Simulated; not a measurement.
A set of 12 reactions (redistribution), with CCSD(T)/CBS values in kJ/mol:

| reaction | ΔE |
| --- | --- |
| `C[SiH](Cl)[SiH2]F` + `CSB(C)O` → `C[SiH2][SiH](C)Cl` + `CSB(O)F` | -8.0 |
| `B[Si](C)(C)S` + `FB[CH2][GeH3]` → `B[SiH](C)C` + `FB(S)[CH2][GeH3]` | 14.2 |
| `O[SiH]([SiH3])[SiH3]` + `BN(C)[SiH2]F` → `O[SiH](F)[SiH3]` + `BN(C)[SiH2][SiH3]` | -4.2 |
| `[F][Ga]([F])[NH][GaH2]` + `N=CC[SiH3]` → `N=[CH][Ga]([F])[F]` + `[SiH3]C[NH][GaH2]` | 134.6 |
| `C[SiH](I)C=N` + `C[Se]C` → `C[SiH](C)I` + `C[Se]C=N` | -33.4 |
| `CC(C)(C)[CH2][Ge]([F])([F])[F]` + `[Cl][Ga]([Cl])[GeH3]` → `[F][Ge]([F])([F])[GeH3]` + `CC(C)(C)[CH2][Ga]([Cl])[Cl]` | 19.9 |
| `BCC(Cl)Cl` + `CC([SiH3])(Cl)Cl` → `BC(C)(Cl)Cl` + `[SiH3]CC(Cl)Cl` | -13.6 |
| `[CH3][In]([CH3])[O][SiH3]` + `F[SiH2][O][ZnH]` → `[CH3][In]([F])[O][SiH3]` + `C[SiH2][O][ZnH]` | 81.7 |
| `S[CH2][Al]([SH])[Cl]` + `C[SiH](F)S` → `[SH][Al]([SH])[Cl]` + `C[SiH](F)CS` | -38.8 |
| `O[SiH2][SiH](O)O` + `CB(N)S` → `N[SiH](O)[SiH2]O` + `CB(O)S` | 28.2 |
| `O[SiH2][SiH](O)O` + `CBS[SiH3]` → `O[SiH](O)S[SiH3]` + `CB[SiH2]O` | 27.6 |
| `Cl[SiH2][CH2][GeH3]` + `CS[Si](F)(F)Cl` → `F[Si](F)(Cl)S[SiH2]Cl` + `C[CH2][GeH3]` | -52.4 |

Gas-phase electronic energies from the program, PBE0-D4/def2-TZVP geometries. CCSD(T)/CBS is the MP2 limit (def2-TZVPP, def2-QZVPP) plus CCSD(T) − MP2 in def2-TZVPP, frozen cores. DFT in def2-TZVPP. B3LYP here is the variant with VWN-RPA as its local correlation; programs differ in this. Elements past krypton have def2 core potentials. For Ga, Ge, I, In, Se outer-core shells are correlated without core-valence functions, which leaves a few kJ/mol of doubt a bond. Scalar relativity is left out up to krypton. One conformer a species, not always the lowest. Close contacts that the SMILES don't draw, and that count in the energies: S···B 2.08 Å in `B[Si](C)(C)S`; Cl···B 2.11 Å in `BC(C)(Cl)Cl`; Al···S 2.54 Å in `S[CH2][Al]([SH])[Cl]`.

Problem. Give the mean, mean absolute and largest difference (level minus CCSD(T)/CBS, kJ/mol) for: r2SCAN-D4, PBE0-D4, B3LYP-D4, ωB97M-V, B2PLYP, PBE, r2SCAN, MP2/def2-TZVPP, SCS-MP2/def2-TZVPP, CCSD/def2-TZVPP, CCSD(T)/def2-TZVPP, MP2/def2-QZVPP, HF/CBS(def2), CCSD/CBS(def2). (Estimate.)

Solution. The program gave:
| level | mean | mean absolute | largest |
| --- | --- | --- | --- |
| r2SCAN-D4 | -2.2 | 5.3 | -12.7 |
| PBE0-D4 | -1.8 | 5.5 | 13.5 |
| B3LYP-D4 | -2.6 | 3.1 | -14.9 |
| ωB97M-V | -1.2 | 2.7 | -7.6 |
| B2PLYP | -0.8 | 2.2 | -5.1 |
| PBE | -2.9 | 9.3 | -22.3 |
| r2SCAN | -2.1 | 5.3 | -12.9 |
| MP2/def2-TZVPP | 1.5 | 3.6 | 9.3 |
| SCS-MP2/def2-TZVPP | 1.0 | 1.9 | 6.2 |
| CCSD/def2-TZVPP | 0.0 | 3.3 | -11.4 |
| CCSD(T)/def2-TZVPP | 0.0 | 2.0 | 5.4 |
| MP2/def2-QZVPP | 1.6 | 3.6 | 10.7 |
| HF/CBS(def2) | -1.1 | 11.5 | -51.1 |
| CCSD/CBS(def2) | 0.0 | 2.3 | -8.6 |

The largest T1 diagnostic in the set is 0.015, for `F[SiH2][O][ZnH]` (customary mark 0.02).

CCSD(T)/CBS is a level of theory with its own doubt, and the functionals carry their triple-zeta basis error, so these figures describe this set and don't rank the functionals.

Wall-clock times of runs on species here (6 to 20 atoms): PBE0-D4/def2-TZVPP single point (47 runs), 1.4 to 9.5 s each on 2 to 4 threads, plus one NVIDIA H100 GPU for 5 of the runs; r2SCAN-D4/def2-TZVPP single point (47 runs), 1.8 to 18 s each on 2 to 4 threads, plus one NVIDIA H100 GPU for 5 of the runs; wB97M-V/def2-TZVPP single point (47 runs), 3 to 29 s each on 2 to 4 threads, plus one NVIDIA H100 GPU for 5 of the runs; CCSD(T)/def2-QZVPP single point, 23 s on one NVIDIA H100 GPU, with 2 threads; PBE0-D4/def2-TZVP relaxation (47 runs), 11 s to 7.6 min each on 2 to 4 threads, plus one NVIDIA H100 GPU for 7 of the runs; PBE0-D4/def2-TZVP vibrational analysis (38 runs), 42 s to 5 min each on 2 to 4 threads, plus one NVIDIA H100 GPU for 3 of the runs. They ran on various AMD EPYC, Arm Neoverse and Intel Xeon processors (where recorded). Some hosts and some GPUs were shared with other jobs. The program was a development build.
